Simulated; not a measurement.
Calculated with an electronic-structure code (gas phase, PBE0-D4/def2-TZVP geometries, no zero-point term in ΔE). CCSD(T)/CBS adds triple-zeta CCSD(T) − MP2 to the extrapolated MP2 energy (def2 sets, frozen cores). Functionals use def2-TZVPP. Each species was taken in one conformer, which may not be the lowest.

Reaction (ligand exchange at the Si–N bond): `BN([SiH3])[SiH2]F` + `OB(Cl)CF` → `FCB(Cl)O[SiH3]` + `BN[SiH2]F`

```csv
level,ΔE (kJ/mol)
PBE-D4,-54.5
r2SCAN-D4,-60.8
ωB97M-V,-59.6
MP2/def2-TZVPP,-58.7
```

Q: What does CCSD(T)/CBS give? (An estimate is asked.)

A: the program gave: -60.0 kJ/mol. The listed levels differ from it by 5.5, -0.8, 0.4, 1.3 kJ/mol.

Largest T1 diagnostic among the species: 0.012.

In def2-TZVPP, CCSD(T) changes the Hartree–Fock value by +17.0 kJ/mol (the triples alone add +2.3 kJ/mol) and MP2 changes it by +17.2 kJ/mol. The D4 term adds +4.4 kJ/mol with B3LYP and +2.2 kJ/mol with PBE0; it sums over pairs of atoms, weighted by their polarisabilities, and B3LYP, whose exchange is more repulsive, gets the larger term.

B3LYP here is the variant with VWN-RPA as its local correlation; programs differ in this.

CCSD(T)/CBS has its own doubt, a few kJ/mol and more with outer-core shells, so smaller differences from it don't rank the levels.

Wall-clock times of runs on species here (8 to 12 atoms): PBE-D4/def2-TZVPP single point (4 runs), 2.2 to 3.2 s each; CCSD(T)/def2-TZVPP single point (4 runs), 65 s to 3.9 min each. They ran on 2 to 4 threads of Arm Neoverse V2 or Intel Xeon Platinum 8375C. The hosts were shared with other jobs. The program was a development build.
